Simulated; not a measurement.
Reactions of `[Cl][In]([Cl])[Cl]`.

Gas-phase electronic energies from the program, PBE0-D4/def2-TZVP geometries. CBS: MP2 limit from def2 TZ/QZ plus the TZ coupled-cluster correction, frozen cores. This one scheme is used for every species. DFT in def2-TZVPP. Elements past krypton have def2 core potentials. For Ge, I, In, Se outer-core shells are correlated without core-valence functions, which leaves a few kJ/mol of doubt a bond. Scalar relativity is left out up to krypton. Each species was taken in one conformer, which may not be the lowest.

| reaction | CCSD(T)/CBS(def2) (eV) |
| --- | --- |
| `[Cl][In]([Cl])[Cl]` + H₂O → `[OH][In]([Cl])[Cl]` + HCl | 0.86 |
| `[Cl][In]([Cl])[Cl]` + CH₃OH → `C[O][In]([Cl])[Cl]` + HCl | ? |
| `[Cl][In]([Cl])[Cl]` + H₂Se → `[Cl][In]([Cl])[SeH]` + HCl | -0.10 |
| `[Cl][In]([Cl])[Cl]` + `[Cl][Ge]([Cl])([Cl])[I]` → `[Cl][In]([Cl])[I]` + `[Cl][Ge]([Cl])([Cl])[Cl]` | -0.25 |
| `[Cl][In]([Cl])[Cl]` + `[SiH3]N([SiH3])[Si]Cl` → `[SiH3][N]([SiH3])[In]([Cl])[Cl]` + `Cl[Si]Cl` | 0.61 |
| `[Cl][In]([Cl])[Cl]` + `COC[SiH2]P` → `C[O][In]([Cl])[Cl]` + `P[SiH2]CCl` | ? |
| `[Cl][In]([Cl])[Cl]` + `[CH3][GeH]([F])[CH]=O` → `[F][In]([Cl])[Cl]` + `[CH3][GeH]([Cl])[CH]=O` | 0.44 |
| `[Cl][In]([Cl])[Cl]` + `CNC` → `C[N](C)[In]([Cl])[Cl]` + HCl | 0.90 |
| `[Cl][In]([Cl])[Cl]` + `FC[CH](F)[GeH3]` → `[Cl][In]([Cl])[GeH3]` + `FCC(F)Cl` | ? |
| `[Cl][In]([Cl])[Cl]` + NH₃ → `[NH2][In]([Cl])[Cl]` + HCl | 0.95 |

Problem. Fill in the missing values. (Best estimate.)

Solution. Computed: `[Cl][In]([Cl])[Cl]` + CH₃OH → `C[O][In]([Cl])[Cl]` + HCl: +0.87 eV; `[Cl][In]([Cl])[Cl]` + `COC[SiH2]P` → `C[O][In]([Cl])[Cl]` + `P[SiH2]CCl`: +0.64 eV; `[Cl][In]([Cl])[Cl]` + `FC[CH](F)[GeH3]` → `[Cl][In]([Cl])[GeH3]` + `FCC(F)Cl`: +0.60 eV.

Largest T1 diagnostic: 0.015, for `C[O][In]([Cl])[Cl]`.

Wall times of runs on species here (2 to 14 atoms): PBE0-D4/def2-TZVPP single point (26 runs), 0.2 to 5 s each on 2 to 4 threads, plus one NVIDIA H100 GPU for 2 of the runs; CCSD(T)/def2-TZVPP single point (26 runs), 0.25 s to 7 min each on 2 to 4 threads, plus one NVIDIA H100 GPU for 2 of the runs. They ran on various AMD EPYC, Arm Neoverse and Intel Xeon processors (where recorded). Some hosts and some GPUs were shared, so the times are rough. The program was a development build.
